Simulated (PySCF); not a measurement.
PySCF job for OSe, SMILES O=[Se] (connectivity only; charge and spin as stated), neutral, multiplicity 3, CAM-B3LYP/def2-TZVPD. Coordinates come from a PBE0-D3(BJ)/def2-TZVP optimisation.

```python
import numpy as np
from pyscf import gto, scf, dft, lo
from pyscf.data import radii
from pyscf.prop.polarizability import uks as pol

mol = gto.M(
    atom='''
    O     0.00000000    0.00000000   -1.32184696
    Se    0.00000000    0.00000000    0.31102282
    ''',
    basis='def2-TZVPD',
    charge=0,
    spin=2,
    max_memory=1600,
    verbose=4,
)
mf = dft.UKS(mol, xc='cam-b3lyp').density_fit(auxbasis='def2-universal-jkfit')
mf.grids.level = 3
mf.conv_tol = 1e-10
mf.max_cycle = 100
mf.kernel()
fine, coarse = mf.grids, dft.Grids(mol).set(level=1).build(with_non0tab=True)
for _ in range(3):  # follow internal instabilities
    mf.grids = coarse
    mo, _, stable, _ = mf.stability(return_status=True, nroots=4)
    mf.grids = fine
    if stable:
        break
    mf.kernel(mf.make_rdm1(mo, mf.mo_occ))
mf.analyze()

# [left out here: the lines that compute and print the populations, bond orders and multipoles]
```

Output:

```
PySCF version 2.14.0

[INPUT] verbose = 4
[INPUT] num. atoms = 2
[INPUT] num. electrons = 42
[INPUT] charge = 0
[INPUT] spin (= nelec alpha-beta = 2S) = 2
[INPUT] symmetry False subgroup None
[INPUT] Mole.unit = angstrom
[INPUT] Symbol           X                Y                Z      unit          X                Y                Z       unit  Magmom
[INPUT]  1 O      0.000000000000   0.000000000000  -1.321846960000 AA    0.000000000000   0.000000000000  -2.497928732989 Bohr   0.0
[INPUT]  2 Se     0.000000000000   0.000000000000   0.311022820000 AA    0.000000000000   0.000000000000   0.587747948290 Bohr   0.0

nuclear repulsion = 88.1492223894547
number of shells = 33
number of NR pGTOs = 167
number of NR cGTOs = 97
basis = def2-TZVPD
ecp = {}


[settings echo left out]
init E= -2476.02459982459
  alpha nocc = 22  HOMO = -0.226514653430896  LUMO = -0.03779994352697
  beta  nocc = 20  HOMO = -0.484301985755315  LUMO = -0.226514653430956

WARN: HOMO -0.226514653430896 >= LUMO -0.226514653430956

cycle= 1 E= -2476.70820339896  delta_E= -0.684  |g|= 0.628  |ddm|= 1.11
  alpha nocc = 22  HOMO = -0.178545252687002  LUMO = -0.00041796130234292
  beta  nocc = 20  HOMO = -0.320766296006955  LUMO = -0.0555373090887118
  HOMO = -0.178545252687  LUMO = -0.0555373090887  gap/eV = 3.34722
cycle= 2 E= -2476.07289154596  delta_E= 0.635  |g|= 1.38  |ddm|= 0.974
  alpha nocc = 22  HOMO = -0.330090204248674  LUMO = 0.00562913854108469
  beta  nocc = 20  HOMO = -0.431720675176581  LUMO = -0.116170451894381
  HOMO = -0.330090204249  LUMO = -0.116170451894  gap/eV = 5.82105
cycle= 3 E= -2476.85335309953  delta_E= -0.78  |g|= 0.0943  |ddm|= 0.703
  alpha nocc = 22  HOMO = -0.319621659774344  LUMO = 0.0116178367986775
  beta  nocc = 20  HOMO = -0.411394623424955  LUMO = -0.0925168805734815
  HOMO = -0.319621659774  LUMO = -0.0925168805735  gap/eV = 6.17984
cycle= 4 E= -2476.85630589516  delta_E= -0.00295  |g|= 0.0549  |ddm|= 0.081
[...]
MO #63  energy= 1.37432128729569   | 1.40632442811897   occ= 0 | 0
MO #64  energy= 1.45199374986735   | 1.47849967842673   occ= 0 | 0
MO #65  energy= 1.45199374986738   | 1.47849967842677   occ= 0 | 0
MO #66  energy= 1.58240736011462   | 1.60430702576185   occ= 0 | 0
MO #67  energy= 1.5824073601147    | 1.60430702576198   occ= 0 | 0
MO #68  energy= 1.65687132519605   | 1.67767191945048   occ= 0 | 0
MO #69  energy= 1.77920467150323   | 1.81899713799137   occ= 0 | 0
MO #70  energy= 1.77920522215083   | 1.81899737197026   occ= 0 | 0
MO #71  energy= 2.0565503419031    | 2.07002369691175   occ= 0 | 0
MO #72  energy= 2.15196140748264   | 2.17812949848484   occ= 0 | 0
MO #73  energy= 2.15196140748265   | 2.17812949848485   occ= 0 | 0
MO #74  energy= 2.43472228561856   | 2.44870973232261   occ= 0 | 0
MO #75  energy= 2.78349890224334   | 2.83090783087751   occ= 0 | 0
MO #76  energy= 2.7834989022434    | 2.83090783087753   occ= 0 | 0
MO #77  energy= 3.08153191706989   | 3.11035860163697   occ= 0 | 0
MO #78  energy= 3.54977909794389   | 3.574616756183     occ= 0 | 0
MO #79  energy= 3.54978303098948   | 3.57462159702146   occ= 0 | 0
MO #80  energy= 3.61089102175112   | 3.63307613667796   occ= 0 | 0
MO #81  energy= 3.65138882067559   | 3.66482058721905   occ= 0 | 0
MO #82  energy= 3.65138882067563   | 3.66482058721906   occ= 0 | 0
MO #83  energy= 3.65399599573011   | 3.67303450192398   occ= 0 | 0
MO #84  energy= 5.1529876080301    | 5.20560792161462   occ= 0 | 0
MO #85  energy= 5.15298760803011   | 5.20560792161463   occ= 0 | 0
MO #86  energy= 5.19525279635191   | 5.23087390314452   occ= 0 | 0
MO #87  energy= 5.19525308538741   | 5.23087424902998   occ= 0 | 0
MO #88  energy= 5.40988718034855   | 5.43746483670669   occ= 0 | 0
MO #89  energy= 5.40988718034856   | 5.43746483670672   occ= 0 | 0
MO #90  energy= 5.43076192474941   | 5.45543859753296   occ= 0 | 0
MO #91  energy= 6.37416196333242   | 6.45300024009518   occ= 0 | 0
MO #92  energy= 6.37417066997107   | 6.45300959107039   occ= 0 | 0
MO #93  energy= 6.58800429449975   | 6.63313647880566   occ= 0 | 0
MO #94  energy= 6.58800429449981   | 6.63313647880571   occ= 0 | 0
MO #95  energy= 6.65564054785721   | 6.68093076058114   occ= 0 | 0
MO #96  energy= 7.39822464031798   | 7.41705299417663   occ= 0 | 0
MO #97  energy= 43.481701811427    | 43.5046854833718   occ= 0 | 0

To work with the spin densities directly, `use mulliken_meta_spin()` only printing them here.

 ** Mulliken spin pop alpha/beta on meta-lowdin orthogonal AOs **
 ** Mulliken Spin Density (per AO)  **
spin_pop of  0 O 1s       -0.00001
spin_pop of  0 O 2s        0.01023
spin_pop of  0 O 3s       -0.00078
spin_pop of  0 O 4s       -0.00019
spin_pop of  0 O 5s       -0.00001
spin_pop of  0 O 6s        0.00000
spin_pop of  0 O 2px       0.36875
spin_pop of  0 O 2py       0.36875
spin_pop of  0 O 2pz       0.00837
spin_pop of  0 O 3px       0.00338
spin_pop of  0 O 3py       0.00338
spin_pop of  0 O 3pz      -0.00002
spin_pop of  0 O 4px      -0.00011
spin_pop of  0 O 4py      -0.00011
spin_pop of  0 O 4pz       0.00005
spin_pop of  0 O 5px       0.00009
spin_pop of  0 O 5py       0.00009
spin_pop of  0 O 5pz      -0.00007
spin_pop of  0 O 3dxy     -0.00000
spin_pop of  0 O 3dyz     -0.00064
spin_pop of  0 O 3dz^2     0.00011
spin_pop of  0 O 3dxz     -0.00064
spin_pop of  0 O 3dx2-y2   -0.00000
spin_pop of  0 O 4dxy      0.00000
spin_pop of  0 O 4dyz     -0.00008
spin_pop of  0 O 4dz^2     0.00008
spin_pop of  0 O 4dxz     -0.00008
spin_pop of  0 O 4dx2-y2    0.00000
spin_pop of  0 O 5dxy      0.00000
spin_pop of  0 O 5dyz      0.00003
spin_pop of  0 O 5dz^2     0.00003
spin_pop of  0 O 5dxz      0.00003
spin_pop of  0 O 5dx2-y2    0.00000
spin_pop of  0 O 4f-3      0.00000
spin_pop of  0 O 4f-2      0.00000
spin_pop of  0 O 4f-1     -0.00004
spin_pop of  0 O 4f+0     -0.00007
spin_pop of  0 O 4f+1     -0.00004
spin_pop of  0 O 4f+2      0.00000
spin_pop of  0 O 4f+3      0.00000
spin_pop of  1 Se 1s       -0.00000
spin_pop of  1 Se 2s       -0.00000
spin_pop of  1 Se 3s        0.00001
spin_pop of  1 Se 4s        0.00831
spin_pop of  1 Se 5s       -0.00004
spin_pop of  1 Se 6s        0.00003
spin_pop of  1 Se 7s        0.00000
spin_pop of  1 Se 2px       0.00000
spin_pop of  1 Se 2py       0.00000
spin_pop of  1 Se 2pz      -0.00000
spin_pop of  1 Se 3px       0.00005
spin_pop of  1 Se 3py       0.00005
spin_pop of  1 Se 3pz      -0.00001
spin_pop of  1 Se 4px       0.62434
spin_pop of  1 Se 4py       0.62434
spin_pop of  1 Se 4pz      -0.02671
spin_pop of  1 Se 5px       0.00162
spin_pop of  1 Se 5py       0.00162
spin_pop of  1 Se 5pz      -0.00023
spin_pop of  1 Se 6px       0.00006
spin_pop of  1 Se 6py       0.00006
spin_pop of  1 Se 6pz       0.00014
spin_pop of  1 Se 7px       0.00004
spin_pop of  1 Se 7py       0.00004
spin_pop of  1 Se 7pz      -0.00001
spin_pop of  1 Se 3dxy     -0.00005
spin_pop of  1 Se 3dyz     -0.00002
spin_pop of  1 Se 3dz^2    -0.00003
spin_pop of  1 Se 3dxz     -0.00002
spin_pop of  1 Se 3dx2-y2   -0.00005
spin_pop of  1 Se 4dxy      0.00005
spin_pop of  1 Se 4dyz      0.00209
spin_pop of  1 Se 4dz^2     0.00106
spin_pop of  1 Se 4dxz      0.00209
spin_pop of  1 Se 4dx2-y2    0.00005
spin_pop of  1 Se 5dxy      0.00001
spin_pop of  1 Se 5dyz      0.00045
spin_pop of  1 Se 5dz^2    -0.00008
spin_pop of  1 Se 5dxz      0.00045
spin_pop of  1 Se 5dx2-y2    0.00001
spin_pop of  1 Se 6dxy     -0.00000
spin_pop of  1 Se 6dyz      0.00018
spin_pop of  1 Se 6dz^2     0.00004
spin_pop of  1 Se 6dxz      0.00018
spin_pop of  1 Se 6dx2-y2   -0.00000
spin_pop of  1 Se 7dxy      0.00000
spin_pop of  1 Se 7dyz      0.00002
spin_pop of  1 Se 7dz^2    -0.00001
spin_pop of  1 Se 7dxz      0.00002
spin_pop of  1 Se 7dx2-y2    0.00000
spin_pop of  1 Se 4f-3      0.00000
spin_pop of  1 Se 4f-2     -0.00000
spin_pop of  1 Se 4f-1     -0.00021
spin_pop of  1 Se 4f+0     -0.00020
spin_pop of  1 Se 4f+1     -0.00021
spin_pop of  1 Se 4f+2     -0.00000
spin_pop of  1 Se 4f+3      0.00000
 ** Mulliken Spin Density (per atom)  **
spin density of  0 O =      0.76049
spin density of  1 Se =      1.23951
 ** Mulliken pop alpha/beta on meta-lowdin orthogonal AOs **
 ** Mulliken pop       alpha | beta **
pop of  0 O 1s        0.99997 | 0.99998
pop of  0 O 2s        0.92430 | 0.91407
pop of  0 O 3s        0.00354 | 0.00432
pop of  0 O 4s        0.00152 | 0.00170
pop of  0 O 5s        0.00054 | 0.00054
pop of  0 O 6s        0.00008 | 0.00008
pop of  0 O 2px       0.98694 | 0.61819
pop of  0 O 2py       0.98694 | 0.61819
pop of  0 O 2pz       0.73314 | 0.72477
pop of  0 O 3px       0.00387 | 0.00049
pop of  0 O 3py       0.00387 | 0.00049
pop of  0 O 3pz       0.00027 | 0.00030
pop of  0 O 4px       0.00031 | 0.00041
pop of  0 O 4py       0.00031 | 0.00041
pop of  0 O 4pz       0.00050 | 0.00045
pop of  0 O 5px       0.00059 | 0.00049
pop of  0 O 5py       0.00059 | 0.00049
pop of  0 O 5pz       0.00016 | 0.00023
pop of  0 O 3dxy      0.00000 | 0.00000
pop of  0 O 3dyz      0.00189 | 0.00254
pop of  0 O 3dz^2     0.00515 | 0.00503
pop of  0 O 3dxz      0.00189 | 0.00254
pop of  0 O 3dx2-y2    0.00000 | 0.00000
pop of  0 O 4dxy      0.00000 | 0.00000
pop of  0 O 4dyz      0.00024 | 0.00033
pop of  0 O 4dz^2     0.00114 | 0.00106
pop of  0 O 4dxz      0.00024 | 0.00033
pop of  0 O 4dx2-y2    0.00000 | 0.00000
pop of  0 O 5dxy      0.00000 | 0.00000
pop of  0 O 5dyz      0.00007 | 0.00004
pop of  0 O 5dz^2     0.00007 | 0.00004
pop of  0 O 5dxz      0.00007 | 0.00004
pop of  0 O 5dx2-y2    0.00000 | 0.00000
pop of  0 O 4f-3      0.00000 | 0.00000
pop of  0 O 4f-2      0.00000 | 0.00000
pop of  0 O 4f-1      0.00008 | 0.00012
pop of  0 O 4f+0      0.00023 | 0.00030
pop of  0 O 4f+1      0.00008 | 0.00012
pop of  0 O 4f+2      0.00000 | 0.00000
pop of  0 O 4f+3      0.00000 | 0.00000
pop of  1 Se 1s        0.99998 | 0.99998
pop of  1 Se 2s        0.99981 | 0.99981
pop of  1 Se 3s        0.99935 | 0.99934
pop of  1 Se 4s        0.92958 | 0.92127
pop of  1 Se 5s        0.00604 | 0.00608
pop of  1 Se 6s        0.00048 | 0.00045
pop of  1 Se 7s        0.00036 | 0.00036
pop of  1 Se 2px       0.99999 | 0.99999
pop of  1 Se 2py       0.99999 | 0.99999
pop of  1 Se 2pz       0.99999 | 0.99999
pop of  1 Se 3px       0.99991 | 0.99987
pop of  1 Se 3py       0.99991 | 0.99987
pop of  1 Se 3pz       0.99987 | 0.99987
pop of  1 Se 4px       0.99253 | 0.36819
pop of  1 Se 4py       0.99253 | 0.36819
pop of  1 Se 4pz       0.38187 | 0.40857
pop of  1 Se 5px       0.00313 | 0.00151
pop of  1 Se 5py       0.00313 | 0.00151
pop of  1 Se 5pz       0.00677 | 0.00700
pop of  1 Se 6px       0.00013 | 0.00007
pop of  1 Se 6py       0.00013 | 0.00007
pop of  1 Se 6pz       0.00156 | 0.00142
pop of  1 Se 7px       0.00007 | 0.00002
pop of  1 Se 7py       0.00007 | 0.00002
pop of  1 Se 7pz       0.00006 | 0.00006
pop of  1 Se 3dxy      0.99992 | 0.99998
pop of  1 Se 3dyz      0.99993 | 0.99995
pop of  1 Se 3dz^2     0.99985 | 0.99988
pop of  1 Se 3dxz      0.99993 | 0.99995
pop of  1 Se 3dx2-y2    0.99992 | 0.99998
pop of  1 Se 4dxy      0.00007 | 0.00002
pop of  1 Se 4dyz      0.00904 | 0.00695
pop of  1 Se 4dz^2     0.00325 | 0.00219
pop of  1 Se 4dxz      0.00904 | 0.00695
pop of  1 Se 4dx2-y2    0.00007 | 0.00002
pop of  1 Se 5dxy      0.00001 | 0.00000
pop of  1 Se 5dyz      0.00046 | 0.00001
pop of  1 Se 5dz^2     0.00013 | 0.00021
pop of  1 Se 5dxz      0.00046 | 0.00001
pop of  1 Se 5dx2-y2    0.00001 | 0.00000
pop of  1 Se 6dxy      0.00000 | 0.00000
pop of  1 Se 6dyz      0.00019 | 0.00000
pop of  1 Se 6dz^2     0.00018 | 0.00015
pop of  1 Se 6dxz      0.00019 | 0.00000
pop of  1 Se 6dx2-y2    0.00000 | 0.00000
pop of  1 Se 7dxy      0.00000 | 0.00000
pop of  1 Se 7dyz      0.00002 | 0.00001
pop of  1 Se 7dz^2     0.00001 | 0.00002
pop of  1 Se 7dxz      0.00002 | 0.00001
pop of  1 Se 7dx2-y2    0.00000 | 0.00000
pop of  1 Se 4f-3      0.00000 | 0.00000
pop of  1 Se 4f-2      0.00000 | 0.00000
pop of  1 Se 4f-1      0.00060 | 0.00082
pop of  1 Se 4f+0      0.00027 | 0.00047
pop of  1 Se 4f+1      0.00060 | 0.00082
pop of  1 Se 4f+2      0.00000 | 0.00000
pop of  1 Se 4f+3      0.00000 | 0.00000
In total            22.00000 | 20.00000
 [note: PySCF takes these on meta-Lowdin orbitals]
 ** Mulliken atomic charges   ( Nelec_alpha | Nelec_beta ) **
charge of  0O =     -0.55665  (     4.65857      3.89808 )
charge of  1Se =      0.55665  (    17.34143     16.10192 )
Dipole moment(X, Y, Z, Debye):  0.00000,  0.00000,  2.22830
Mulliken charges [-0.4146  0.4146] spin [0.6694 1.3306]
lowdin charges [-0.7843  0.7843] spin [0.7976 1.2024]
meta_lowdin charges [-0.5567  0.5567] spin [0.7605 1.2395]
bond order O1-Se2: Mayer 1.816, Wiberg (Lowdin) 3.526
dipole / D [0.     0.     2.2283] traceless quadrupole (Buckingham) / D A [[ 0.9918 -0.     -0.    ]
 [-0.      0.9918 -0.    ]
 [-0.     -0.     -1.9836]]
ESP charges [-0.28  0.28]
Isotropic polarizability 29.4502486397
Polarizability anisotropy 12.4824648618
```

The calculation finished and met its thresholds.

Cost: very roughly 18 core-seconds.
